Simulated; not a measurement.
The gradient vanishes at this geometry of C3H4Si2 (point group Cs).

```xyz
9

C      1.7808    -1.0798     0.9637
Si     0.4634    -0.2793     0.2556
C     -0.9963     0.5988    -2.0758
C     -0.0408     0.0212    -1.4813
Si    -1.4734     0.8948    -0.2577
H      2.5527    -1.5510     0.3671
H      1.8851    -1.1401     2.0396
H     -1.4411     2.3297     0.0902
H     -2.7301     0.2058     0.0986
```
Charge 0, spin multiplicity 1.

Minimum or saddle, according to PBE0/def2-TZVP, restricted?

Minimum. Harmonic wavenumbers (cm⁻¹): 103, 169, 283, 384, 442, 500, 548, 558, 649, 663, 686, 708 (the lowest ones). Another start of this set ends 14.8 kcal/mol lower at this level (bonds 2 C–C, 2 C–H, 2 C–Si, 2 H–Si, 1 Si–Si; C1).
